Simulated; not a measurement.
**Nudged elastic band run: ClH$_{8}$N$_{3}$OTi**

input.yaml

```yaml
crystal:
  periodic: [false, false, false]
  atoms:
    - { symbol: Ti, position_ang: [-0.210557, -0.067363, -0.105914] }
    - { symbol: O, position_ang: [-0.110495, -0.379847, 1.749007] }
    - { symbol: H, position_ang: [-0.80075, -0.830275, 2.269353] }
    - { symbol: "N", position_ang: [1.529599, -0.273081, -0.759451] }
    - { symbol: H, position_ang: [2.13544, -0.93057, -0.239946] }
    - { symbol: H, position_ang: [2.09485, 0.344375, -1.350454] }
    - { symbol: "N", position_ang: [-0.874078, 1.653046, -0.51011] }
    - { symbol: H, position_ang: [-1.49162, 1.890604, -1.293018] }
    - { symbol: H, position_ang: [-0.696238, 2.489276, 0.058436] }
    - { symbol: "N", position_ang: [-1.306735, -1.302681, -1.014945] }
    - { symbol: H, position_ang: [-2.323563, -1.363054, -0.881693] }
    - { symbol: H, position_ang: [-1.004025, -2.015846, -1.685767] }
    - { symbol: Cl, position_ang: [2.402621, -1.890158, 2.193811] }
    - { symbol: H, position_ang: [1.26325, -1.150528, 2.098392] }
basis:
  gaussian: { orbitals: def2-SVP }
hamiltonian:
  xc: pbe
neb:
  order_check: false
  images: 7
  f_tol: 0.05
  max_iterations: 60
  final_atoms:
    - { symbol: Ti, position_ang: [-0.22966211, -0.54203698, 0.05239094] }
    - { symbol: O, position_ang: [0.87977378, 0.59291841, 1.95239726] }
    - { symbol: H, position_ang: [0.60608994, -0.16254438, 2.52129952] }
    - { symbol: "N", position_ang: [1.58160368, -0.51432563, -0.56458389] }
    - { symbol: H, position_ang: [2.10515824, -1.3814715, -0.73958183] }
    - { symbol: H, position_ang: [2.07592309, 0.27743767, -0.98997227] }
    - { symbol: "N", position_ang: [-0.98888903, 1.16618452, -0.0722289] }
    - { symbol: H, position_ang: [-1.70064267, 1.51024019, -0.72231142] }
    - { symbol: H, position_ang: [-0.7760611, 1.84798815, 0.66540465] }
    - { symbol: "N", position_ang: [-1.1089769, -1.43159982, -1.35035575] }
    - { symbol: H, position_ang: [-2.05304145, -1.82755965, -1.25814413] }
    - { symbol: H, position_ang: [-0.72703929, -1.65671414, -2.27441589] }
    - { symbol: Cl, position_ang: [-0.72052098, -1.94433266, 1.83807839] }
    - { symbol: H, position_ang: [1.66398379, 0.2397138, 1.46972432] }
  initial_path:
    images:
      - { positions_ang: [[-0.210557, -0.067363, -0.105914], [-0.110495, -0.379847, 1.749007], [-0.80075, -0.830275, 2.269353], [1.529599, -0.273081, -0.759451], [2.13544, -0.93057, -0.239946], [2.09485, 0.344375, -1.350454], [-0.874078, 1.653046, -0.51011], [-1.49162, 1.890604, -1.293018], [-0.696238, 2.489276, 0.058436], [-1.306735, -1.302681, -1.014945], [-2.323563, -1.363054, -0.881693], [-1.004025, -2.015846, -1.685767], [2.402621, -1.890158, 2.193811], [1.26325, -1.150528, 2.098392]] }
      - { positions_ang: [[-0.15577933, -0.04996444, -0.07736732], [-0.08017281, -0.30132307, 1.8810686], [-0.82724991, -0.70483208, 2.35389931], [1.63457937, -0.21432403, -0.73987793], [2.20620787, -0.93927238, -0.4025063], [2.19090982, 0.47541818, -1.2195394], [-0.88286727, 1.67292954, -0.53890378], [-1.60142571, 1.84741322, -1.19664978], [-0.61222619, 2.52651409, -0.12347902], [-1.23371533, -1.38357636, -0.94266318], [-2.13465989, -1.58366406, -0.67802495], [-1.00004472, -1.97326004, -1.70494407], [2.03429228, -2.01331918, 1.8399038], [1.06985081, -1.18484139, 2.07678501]] }
      - { positions_ang: [[-0.10100167, -0.03256588, -0.04882064], [-0.04985061, -0.22279915, 2.01313021], [-0.85374983, -0.57938915, 2.43844561], [1.73955974, -0.15556705, -0.72030486], [2.27697574, -0.94797475, -0.5650666], [2.28696965, 0.60646136, -1.0886248], [-0.89165654, 1.69281308, -0.56769757], [-1.71123142, 1.80422243, -1.10028157], [-0.52821437, 2.56375218, -0.30539405], [-1.16069565, -1.46447172, -0.87038136], [-1.94575678, -1.80427413, -0.4743569], [-0.99606443, -1.93067408, -1.72412113], [1.66596356, -2.13648036, 1.4859966], [0.87645162, -1.21915478, 2.05517803]] }
      - { positions_ang: [[-0.046224, -0.01516732, -0.02027396], [-0.01952842, -0.14427522, 2.14519181], [-0.88024974, -0.45394623, 2.52299192], [1.84454012, -0.09681008, -0.70073178], [2.34774362, -0.95667713, -0.7276269], [2.38302947, 0.73750454, -0.95771019], [-0.90044581, 1.71269662, -0.59649135], [-1.82103712, 1.76103165, -1.00391335], [-0.44420256, 2.60099027, -0.48730907], [-1.08767598, -1.54536708, -0.79809954], [-1.75685367, -2.02488419, -0.27068885], [-0.99208415, -1.88808812, -1.7432982], [1.29763484, -2.25964154, 1.13208941], [0.68305243, -1.25346818, 2.03357104]] }
      - { positions_ang: [[0.00855366, 0.00223124, 0.00827273], [0.01079377, -0.0657513, 2.27725341], [-0.90674966, -0.3285033, 2.60753822], [1.94952049, -0.0380531, -0.68115871], [2.41851149, -0.96537951, -0.8901872], [2.4790893, 0.86854772, -0.82679559], [-0.90923509, 1.73258015, -0.62528513], [-1.93084283, 1.71784087, -0.90754513], [-0.36019075, 2.63822836, -0.66922409], [-1.01465631, -1.62626244, -0.72581771], [-1.56795056, -2.24549426, -0.06702079], [-0.98810387, -1.84550217, -1.76247526], [0.92930611, -2.38280271, 0.77818221], [0.48965323, -1.28778157, 2.01196406]] }
      - { positions_ang: [[-0.05100028, -0.13383581, 0.01930228], [0.22803877, 0.09891613, 2.19603937], [-0.52853976, -0.28701357, 2.58597855], [1.85754129, -0.15712123, -0.65201501], [2.34017318, -1.0694025, -0.85253586], [2.37829775, 0.72077021, -0.86758976], [-0.92914857, 1.59098125, -0.48702107], [-1.87329279, 1.6659407, -0.86123671], [-0.46415834, 2.44066831, -0.33556691], [-1.03823646, -1.57759679, -0.88195222], [-1.68922328, -2.1410106, -0.36480163], [-0.92283772, -1.79830516, -1.89046042], [0.51684934, -2.2731852, 1.04315625], [0.78323587, -0.90590773, 1.87640412]] }
      - { positions_ang: [[-0.11055422, -0.26990287, 0.03033183], [0.44528378, 0.26358356, 2.11482534], [-0.15032986, -0.24552384, 2.56441887], [1.76556208, -0.27618936, -0.6228713], [2.26183486, -1.1734255, -0.81488452], [2.2775062, 0.5729927, -0.90838393], [-0.94906206, 1.44938234, -0.34875701], [-1.81574275, 1.61404053, -0.81492828], [-0.56812592, 2.24310826, -0.00190972], [-1.0618166, -1.52893113, -1.03808673], [-1.810496, -2.03652695, -0.66258246], [-0.85757158, -1.75110815, -2.01844558], [0.10439257, -2.16356769, 1.3081303], [1.07681851, -0.52403388, 1.74084419]] }
      - { positions_ang: [[-0.17010817, -0.40596992, 0.04136138], [0.66252878, 0.42825099, 2.0336113], [0.22788004, -0.20403411, 2.5428592], [1.67358288, -0.3952575, -0.5937276], [2.18349655, -1.2774485, -0.77723317], [2.17671465, 0.42521519, -0.9491781], [-0.96897554, 1.30778343, -0.21049296], [-1.75819271, 1.56214036, -0.76861985], [-0.67209351, 2.04554821, 0.33174747], [-1.08539675, -1.48026548, -1.19422124], [-1.93176872, -1.9320433, -0.96036329], [-0.79230544, -1.70391115, -2.14643073], [-0.30806421, -2.05395017, 1.57310434], [1.37040115, -0.14216004, 1.60528425]] }
      - { positions_ang: [[-0.22966211, -0.54203698, 0.05239094], [0.87977378, 0.59291841, 1.95239726], [0.60608994, -0.16254438, 2.52129952], [1.58160368, -0.51432563, -0.56458389], [2.10515824, -1.3814715, -0.73958183], [2.07592309, 0.27743767, -0.98997227], [-0.98888903, 1.16618452, -0.0722289], [-1.70064267, 1.51024019, -0.72231142], [-0.7760611, 1.84798815, 0.66540465], [-1.1089769, -1.43159982, -1.35035575], [-2.05304145, -1.82755965, -1.25814413], [-0.72703929, -1.65671414, -2.27441589], [-0.72052098, -1.94433266, 1.83807839], [1.66398379, 0.2397138, 1.46972432]] }
```

Launched with:

```bash
$ dft run input.yaml --threads 4 --pin off --max-ram 5120MiB --backend cpu --events-out ev --progress --plain --runs-dir out
```

Output, in part (warnings, iteration lines, the closing report on the highest movable image, with atoms numbered from 0):

```
NEB end point (image 0): max|allowed force component| = 1.960e-2 eV/Å (the criterion of neb.relax_end_points is 1.000e-2)
NEB end point (image 8): max|allowed force component| = 2.305e-2 eV/Å (the criterion of neb.relax_end_points is 1.000e-2)
NEB iter   1: max|band force component| = 4.621e0 eV/Å  barrier→ = 2.8244 eV  barrier← = 3.3530 eV  Δτ_max = 0.2000 Å  (494 SCF iters)
NEB iter   2: max|band force component| = 1.793e0 eV/Å  barrier→ = 0.9248 eV  barrier← = 1.4534 eV  Δτ_max = 0.2000 Å  (272 SCF iters)
NEB iter   3: max|band force component| = 1.254e0 eV/Å  barrier→ = 0.4131 eV  barrier← = 0.9417 eV  Δτ_max = 0.2000 Å  (254 SCF iters)
NEB iter   4: max|band force component| = 1.167e0 eV/Å  barrier→ = 0.2335 eV  barrier← = 0.7621 eV  Δτ_max = 0.1997 Å  (252 SCF iters)
NEB iter   5: max|band force component| = 5.039e-1 eV/Å  barrier→ = 0.1907 eV  barrier← = 0.7193 eV  Δτ_max = 0.2000 Å  (261 SCF iters)
NEB iter   6: max|band force component| = 6.703e-1 eV/Å  barrier→ = 0.1391 eV  barrier← = 0.6677 eV  Δτ_max = 0.1009 Å  (258 SCF iters)
NEB iter   7: max|band force component| = 4.367e-1 eV/Å  barrier→ = 0.0866 eV  barrier← = 0.6152 eV  CI = image 2  Δτ_max = 0.1007 Å  (235 SCF iters)
NEB iter   8: max|band force component| = 5.109e-1 eV/Å  barrier→ = 0.1143 eV  barrier← = 0.6429 eV  CI = image 2  Δτ_max = 0.0502 Å  (240 SCF iters)
NEB iter   9: max|band force component| = 2.295e-1 eV/Å  barrier→ = 0.1216 eV  barrier← = 0.6502 eV  CI = image 2  Δτ_max = 0.1003 Å  (240 SCF iters)
NEB iter  10: max|band force component| = 4.849e-1 eV/Å  barrier→ = 0.1175 eV  barrier← = 0.6461 eV  CI = image 2  Δτ_max = 0.0501 Å  (236 SCF iters)
NEB iter  11: max|band force component| = 1.732e-1 eV/Å  barrier→ = 0.1117 eV  barrier← = 0.6403 eV  CI = image 2  Δτ_max = 0.0997 Å  (237 SCF iters)
NEB iter  12: max|band force component| = 1.069e-1 eV/Å  barrier→ = 0.1029 eV  barrier← = 0.6315 eV  CI = image 2  Δτ_max = 0.0998 Å  (235 SCF iters)
NEB iter  13: max|band force component| = 1.117e-1 eV/Å  barrier→ = 0.0960 eV  barrier← = 0.6246 eV  CI = image 2  Δτ_max = 0.0996 Å  (230 SCF iters)
NEB iter  14: max|band force component| = 1.008e-1 eV/Å  barrier→ = 0.0929 eV  barrier← = 0.6215 eV  CI = image 2  Δτ_max = 0.0996 Å  (235 SCF iters)
NEB iter  15: max|band force component| = 8.128e-2 eV/Å  barrier→ = 0.0917 eV  barrier← = 0.6203 eV  CI = image 2  Δτ_max = 0.0999 Å  (234 SCF iters)
NEB iter  16: max|band force component| = 1.018e-1 eV/Å  barrier→ = 0.0904 eV  barrier← = 0.6190 eV  CI = image 2  Δτ_max = 0.0501 Å  (227 SCF iters)
NEB iter  17: max|band force component| = 7.280e-2 eV/Å  barrier→ = 0.0900 eV  barrier← = 0.6186 eV  CI = image 2  Δτ_max = 0.0500 Å  (229 SCF iters)
NEB iter  18: max|band force component| = 6.709e-2 eV/Å  barrier→ = 0.0897 eV  barrier← = 0.6183 eV  CI = image 2  Δτ_max = 0.0500 Å  (230 SCF iters)
NEB iter  19: max|band force component| = 4.134e-2 eV/Å  barrier→ = 0.0895 eV  barrier← = 0.6181 eV  CI = image 2  Δτ_max = 0.0000 Å  (404 SCF iters)
Total energy: -42259.31303274 eV, -1553.0011095622 hartree
Atom 0 at    -0.019181    -0.127923    -0.019250 Å, force    -0.003785     0.004170    -0.003081 eV/Å
Atom 1 at    -0.004688    -0.173685     1.949815 Å, force     0.009420     0.008411     0.002969 eV/Å
Atom 2 at    -0.786997    -0.171285     2.529813 Å, force    -0.003871    -0.003459    -0.004056 eV/Å
Atom 3 at     1.673433    -0.035865    -0.804053 Å, force    -0.003083     0.005094     0.000945 eV/Å
Atom 4 at     2.347518    -0.746890    -0.487873 Å, force     0.000416    -0.004422     0.001373 eV/Å
Atom 5 at     2.109706     0.684192    -1.386657 Å, force     0.002941    -0.001400     0.001231 eV/Å
Atom 6 at    -0.864076     1.496124    -0.441491 Å, force    -0.002730     0.000276     0.000172 eV/Å
Atom 7 at    -1.607871     1.641892    -1.130774 Å, force    -0.000420    -0.000990    -0.000961 eV/Å
Atom 8 at    -0.569078     2.397551    -0.045228 Å, force     0.000945    -0.001832     0.000905 eV/Å
Atom 9 at    -1.078584    -1.397562    -0.906213 Å, force    -0.013831    -0.014455    -0.002832 eV/Å
Atom 10 at    -2.032758    -1.637152    -0.607600 Å, force     0.004258     0.007337     0.001637 eV/Å
Atom 11 at    -0.745128    -2.101534    -1.573436 Å, force     0.008415     0.005747     0.002242 eV/Å
Atom 12 at     1.495990    -2.407006     1.463331 Å, force    -0.001171    -0.000374    -0.000951 eV/Å
Atom 13 at     0.689414    -1.246958     1.987316 Å, force     0.002496    -0.004103     0.000408 eV/Å
Dipole moment:    -0.667166     0.619337    -0.266932 e Å
```

The forces met the threshold. A vibrational analysis at the climbing image gives one clearly imaginary mode, 200i cm⁻¹: a first-order saddle point. The orbitals stay closed-shell, which can raise the energy where a bond breaks towards radicals; this wasn't checked here.

Final band (atoms are numbered from 1 in the order of the input):

```csv
image,path coordinate (Å),energy (kJ/mol),Cl13–H14 (Å),Ti1–Cl13 (Å),O2–H14 (Å)
0,0.00,0.0,1.36,3.93,1.61
1,1.01,1.1,1.37,3.73,1.59
2,2.02,8.6,1.51,3.11,1.28
3,3.04,-19.1,1.93,2.54,1.02
4,4.05,-30.5,2.06,2.43,1.00
5,5.07,-36.6,2.12,2.39,1.00
6,6.08,-37.8,2.25,2.36,0.99
7,7.09,-42.1,2.85,2.34,0.98
8,8.10,-51.0,3.25,2.32,0.99
```

Run time: 5.1 min on 4 threads of Arm Neoverse V2, on a shared host, peak memory 0.24 GiB.
